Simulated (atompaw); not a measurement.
# Pseudopotential generation for rhenium (Re): PAW (atompaw), PBEsol, scalar-relativistic.

The input file (atompaw 4.2.0.5):

```
Re 75
GGA-PBESOL scalarrelativistic loggrid 2001 logderivrange -8 5 326
6 6 5 4 0 0
6 1 0
5 2 5
0 0 0
c
c
c
c
v
v
c
c
c
v
v
c
c
v
c
2
2.60 2.05 2.45 2.00
n
n
y
4.6
n
bloechl besselshape
3 0 troulliermartins
PWSCFOUT
UPFDX 0.0125d0 UPFXMIN -7.d0 UPFZMESH 75.d0
END
```

Command:

```bash
atompaw < Re.input > Re.log
```

The program printed (summary file):

```
Completed calculations for Re (AE)

 Exchange-correlation type: GGA, Perdew-Burke-Ernzerhof modified (PBEsol)

 Radial integration grid is logarithmic
 r0 =   9.1227854E-05 h =   6.8420890E-03   n =      2001 rmax =   8.0000000E+01

 Scalar relativistic calculation

 AEatom converged in  31 iterations
   nz     =  75.00
   delta  =       2.273366823539E-14

 All Electron Orbital energies:
  n  l      occupancy      energy
  1  0      2.0000000E+00 -5.2655468E+03
  2  0      2.0000000E+00 -9.1296284E+02
  3  0      2.0000000E+00 -2.1135150E+02
  4  0      2.0000000E+00 -4.4081888E+01
  5  0      2.0000000E+00 -6.2688739E+00
  6  0      2.0000000E+00 -4.3958060E-01
  2  1      6.0000000E+00 -7.9675054E+02
  3  1      6.0000000E+00 -1.7709190E+02
  4  1      6.0000000E+00 -3.2845007E+01
  5  1      6.0000000E+00 -3.4567765E+00
  6  1      0.0000000E+00 -9.4529081E-02
  3  2      1.0000000E+01 -1.3825899E+02
  4  2      1.0000000E+01 -1.8754580E+01
  5  2      5.0000000E+00 -3.9680289E-01
  4  3      1.4000000E+01 -3.1123274E+00

 Total energy
   Total                    :   -33374.76578957631136

 ---
 Completed calculations for Re (SC)

 Exchange-correlation type: GGA, Perdew-Burke-Ernzerhof modified (PBEsol)

 Radial integration grid is logarithmic
 r0 =   9.1227854E-05 h =   6.8420890E-03   n =      2001 rmax =   8.0000000E+01

 Scalar relativistic calculation

 SCatom converged in   4 iterations
   nz     =  75.00
   delta  =       3.390612640481E-14

 Valence Electron Orbital energies:
  n  l      occupancy      energy
   5  0      2.0000000E+00 -6.2688738E+00
   6  0      2.0000000E+00 -4.3958060E-01
   5  1      6.0000000E+00 -3.4567765E+00
   6  1      0.0000000E+00 -9.4529079E-02
   5  2      5.0000000E+00 -3.9680289E-01

 Total energy
   Total                    :   -33374.76578957976017
   Valence                  :     -785.08293206905307

 PAW parameters:
       lmax =            2
         rc =    2.6141744798531703
        irc =         1501
   rc_shape =    2.0574468119912117
    rc_vloc =    2.4580475191560072
    rc_core =    2.0018989718802893
   Vloc: Norm-conserving Troullier-Martins with l= 3;e=   0.0000E+00
   Projector type: Bloechl + Gram-Schmidt ortho.
   Bessel compensation charge shape zeroed at   2.0574E+00

 Number of basis functions     6
 No.   n  nodes  l      Energy         Cp coeff         Occ
  1    5    4    0   -0.6268874E+01  0.6663826E+00  0.2000000E+01
  2    6    5    0   -0.4395806E+00 -0.2378082E+01  0.2000000E+01
  3    5    3    1   -0.3456777E+01  0.1653593E+01  0.6000000E+01
  4    6    4    1   -0.9452908E-01  0.9979958E+00  0.0000000E+00
  5    5    2    2   -0.3968029E+00  0.1263569E+01  0.5000000E+01
  6  999    3    2    0.4600000E+01  0.1736340E+01  0.0000000E+00

 Eigenvalues of overlap operator (in the basis of projectors):
    1        4.05332020E-01
    2        4.32532969E-01
    3        9.84099591E-01
    4        2.32889350E+00
    5        2.80539760E+00
    6        1.11579052E+01

 Orbital leakage outside PAW augmentation regions
   orb  is_core?  %out_of_sphere
   1 0    T           0.00
   2 0    T           0.00
   3 0    T           0.00
   4 0    T           0.00
   5 0    F           0.07
   6 0    F          61.83
   2 1    T           0.00
   3 1    T           0.00
   4 1    T           0.00
   5 1    F           0.60
   6 1    F          89.59
   3 2    T           0.00
   4 2    T           0.00
   5 2    F          18.34
   4 3    T           0.01

 Summary of PAW energies
   Total valence energy     :   -785.08293497195086
   Smooth energy            :     61.60538750795932
   One center               :   -846.68832247991020
   Smooth kinetic           :     50.47112631398314
   Vloc energy              :      8.38873690574168
   Smooth exch-corr         :    -19.25493707377581
   One-center xc            :   -631.79932058029692
```

The run took about 15 s on one core of a shared server CPU.
